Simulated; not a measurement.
C3H9BSi can be A, `CB/C=C/[SiH3]`, or B, `BC[SiH]1CC1`.

Calculated with an electronic-structure code (gas phase, PBE0-D4/def2-TZVP geometries, no zero-point term in ΔE). CBS: MP2 limit from def2 TZ/QZ plus the TZ coupled-cluster correction, frozen cores. DFT in def2-TZVPP. B3LYP here is the variant with VWN-RPA as its local correlation; programs differ in this. One conformer a species, not always the lowest.

(1) Which isomer does CCSD(T)/CBS put lower? Give the gap. (Estimate.)

(2) Give E(B) − E(A) in kJ/mol with ωB97M-V, B3LYP-D4, r2SCAN-D4, B3LYP, B2PLYP, PBE-D4, MP2/def2-TZVPP. (Estimate.)

Largest T1 diagnostic: 0.012.

Results:

(1) The calculation gave: A, by 38.9 kJ/mol.

(2) The program gave: ωB97M-V 29.3, B3LYP-D4 49.7, r2SCAN-D4 21.7, B3LYP 54.3, B2PLYP 47.3, PBE-D4 17.1, MP2/def2-TZVPP 27.2. None reverses the order clearly.

The D4 term adds −4.6 kJ/mol with B3LYP and −2.3 kJ/mol with PBE0; it sums over pairs of atoms, weighted by their polarisabilities, and B3LYP, whose exchange is more repulsive, gets the larger term. In def2-TZVPP, CCSD(T) changes the Hartree–Fock value by −49.3 kJ/mol (the triples alone add −5.0 kJ/mol) and MP2 changes it by −63.1 kJ/mol.

Wall-clock times of runs on species here (14 atoms): PBE-D4/def2-TZVPP single point (2 runs), 4 to 4.2 s each; PBE0-D4/def2-TZVP vibrational analysis, 4.2 min. They ran on 4 threads of Arm Neoverse V1 or virtual AMD Turin. The hosts were shared with other jobs. The program was a development build.
